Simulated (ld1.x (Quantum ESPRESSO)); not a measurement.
# Building the TM potential for astatine (Wu–Cohen, fully relativistic).

astatine (At), norm-conserving Troullier–Martins (Kleinman–Bylander form), made with ld1.x (Quantum ESPRESSO) 7.5 (Wu–Cohen, fully relativistic). Core [Xe] 4f14, reference 5d10 6s2 6p3 (charge +2). Waves: 6s (bound): rc 1.60 bohr; 6p (bound): rc 1.75 bohr; 5d (bound): rc 1.40 bohr. Local part: all-electron potential smoothed inside 1.35 bohr (lloc = -1). Core correction: none.

Open shells are filled in proportion to 2j + 1 (rel_dist='average').

Q: Does the generator finish with these settings?

A: Yes, a potential is produced and its reference levels are reproduced.

Q: Estimate the cutoffs (Ry, on a coarse ladder) from which the occupation-weighted sum of valence levels, in a spherical-Bessel basis at the reference potential, stays within 10 and 1 mRy of its value at 400 Ry.

A: 70 Ry and 110 Ry.

Q: What does a ghost test show?

A: Ghost states, extra bound levels that the all-electron valence spectrum of the same l lacks: s at -206.4 eV, p3/2 at -73.2 eV, p1/2 at -66.3 eV. A true bound ghost makes a file unfit for plane-wave use.

Q: Tests: 5d10 6s2 6p5; 5d10 6s2 6p4; 5d10 6s2 6p2; 5d10 6s2 6p4.5; 5d9 6s2 6p6; 5d10 6s2 6p5.3; 5d9 6s2 6p5. Which has the largest error in its energy relative to the reference configuration, and how large is it?

A: 5d9 6s2 6p6, with -229 meV (all-electron minus pseudo) on +4.44 eV.

Cost: the calculation behind this needed 2.4 s (wall time) on one thread (processor not recorded).
